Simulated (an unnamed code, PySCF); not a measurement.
Gas-phase reaction R1 → P1 + P2, each structure at its B3LYP-D3(BJ)/def2-TZVP stationary point, reached from a drawn start (curvature not checked).
P1: H atom, charge 0, multiplicity 2.
R1: C2H6O (SMILES COC), charge 0, multiplicity 1.
P2, C2H5O (SMILES [CH2]OC) (charge 0, multiplicity 2):
```xyz
8

C      0.9914    -0.0257    -0.2383
O     -0.0929     0.7510     0.2488
C     -1.2480     0.0742     0.4370
H      0.7340    -0.4907    -1.1955
H      1.8310     0.6516    -0.3775
H      1.2614    -0.8043     0.4807
H     -1.4039    -0.8491    -0.1094
H     -2.0730     0.6931     0.7542
```

| level | reaction energy (kcal/mol) | minus MP2/CBS(cc-pVTZ, cc-pVQZ) + ΔCCSD(T)/cc-pVTZ | cost |
|---|---|---|---|
| HF/cc-pVDZ | 79.91 | -24.27 | - |
| HF/cc-pVTZ | 79.98 | -24.20 | - |
| SVWN5/def2-TZVPP | 108.78 | 4.61 | ×0.6 |
| PBE/def2-TZVPP | 98.35 | -5.83 | ×1 |
| BLYP/def2-TZVPP | 98.30 | -5.87 | ×0.9 |
| revPBE/def2-TZVPP | 96.70 | -7.48 | ×0.9 |
| PBE0/def2-TZVPP | 99.12 | -5.05 | ×1 |
| M06-2X/def2-TZVPP | 102.77 | -1.41 | - |
| CAM-B3LYP/def2-TZVPP | 100.93 | -3.24 | ×1 |
| wB97X-V/def2-TZVPP | 102.07 | -2.11 | ×3 |
| MP2/cc-pVDZ | 98.71 | -5.47 | - |
| MP2/cc-pVTZ | 102.23 | -1.94 | - |
| MP2/CBS(cc-pVTZ, cc-pVQZ) | 103.89 | -0.29 | - |
| SCS-MP2/cc-pVTZ | 104.42 | 0.25 | - |
| SCS-MP2/cc-pVQZ | 105.49 | 1.32 | - |
| CCSD/cc-pVDZ | 99.22 | -4.96 | - |
| CCSD/cc-pVTZ | 102.08 | -2.09 | - |
| CCSD(T)/cc-pVDZ | 99.52 | -4.65 | ×2 |
| CCSD(T)/cc-pVTZ | 102.52 | -1.66 | ×20 |
| MP2/CBS(cc-pVTZ, cc-pVQZ) + ΔCCSD(T)/cc-pVTZ | 104.17 | 0.00 | ×30 |

 The comparison column counts from a level with limits of its own.

P less R. No zero-point or thermal terms; singlets are restricted closed shells; open shells are unrestricted.

Cores are frozen in the correlated methods. CBS: X⁻³ extrapolation of the correlation energy, Hartree–Fock from the larger set.

The values were computed with the unnamed code (Gaussian basis) for Hartree–Fock, density functionals and correlated methods; PySCF for M06-2X. Each number belongs to the level named beside it.

Costs are rough ratios of core time to PBE/def2-TZVPP (about 4 s over the structures, on one shared machine); a dash marks a level with no comparable run of its own.

The unnamed code is an electronic-structure program.
